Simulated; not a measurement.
Basis sets compared for TaCp2(SMe)2 (C₁₂H₁₆S₂Ta). Total charge 0; doublet. Geometry PBE-D4/def2-SVP. The program on 2 threads of AMD EPYC 7R13 on a shared host and a share (18 GiB) of an NVIDIA H100 80GB HBM3; times are rough, and most runs start from earlier orbitals.

```xyz
31

C     0.6499    2.4597    0.5540
C     1.2069    1.6835    1.6093
C     0.1246    1.2341    2.4397
C    -1.1003    1.7111    1.8818
C    -0.7655    2.4756    0.7101
C     1.4545   -1.6117    0.3011
C     0.4029   -2.0963   -0.5481
C    -0.7615   -2.2768    0.2442
C    -0.4588   -1.9099    1.5912
C     0.9215   -1.5209    1.6293
C    -2.6876   -0.7001   -2.0881
C     2.1829    0.5295   -2.2544
S    -2.5138    0.2420   -0.5282
S     0.3699    0.6991   -2.0414
Ta   -0.1861    0.1415    0.3010
H     1.2036    2.9249   -0.2684
H     2.2727    1.4734    1.7622
H     0.2170    0.6348    3.3522
H    -2.1069    1.5594    2.2888
H    -1.4780    2.9535    0.0299
H     2.4913   -1.4173    0.0036
H     0.4711   -2.2528   -1.6301
H    -1.7417   -2.6073   -0.1167
H    -1.1563   -1.9372    2.4371
H     1.4874   -1.2307    2.5215
H    -1.8946   -0.3981   -2.8021
H    -3.6858   -0.4705   -2.5086
H    -2.6181   -1.7952   -1.9207
H     2.4499    0.9355   -3.2507
H     2.5073   -0.5317   -2.2172
H     2.7417    1.0990   -1.4825
```

In the def2 sets Ta takes a core potential; there is no spin–orbit coupling. Single mean-field runs in def2-TZVP are fitted with def2-universal-jkfit. Another isomer (doublet) lies 0.68 eV lower at PBE0-D4/def2-TZVP; other spin states weren't run for this one.

Binding counts from free atoms (C triplet, S triplet, Ta quartet, H doublet) in the same basis, without a counterpoise term.

```
           level  functions  energy (Eh)  HOMO (eV)  LUMO (eV)  binding per atom (eV)  wall time
 PBE-D4/def2-SVP        316   -1318.9344      -3.42      -2.75                   4.82      6.5 s
PBE0-D4/def2-SVP        316   -1319.0167      -4.49      -1.93                   4.73      5.5 s
```

(1) Estimate the rows for PBE-D4/def2-TZVP (with forces), PBE0-D4/def2-TZVP.

Answers

(1) 
| level | functions | energy (Eh) | HOMO (eV) | LUMO (eV) | binding per atom (eV) | wall time |
| --- | --- | --- | --- | --- | --- | --- |
| PBE-D4/def2-TZVP (with forces) | 582 | -1319.7187 | -3.45 | -2.79 | 4.77 | 6.5 s |
| PBE0-D4/def2-TZVP | 582 | -1319.7945 | -4.46 | -1.91 | 4.69 | 7.5 s |
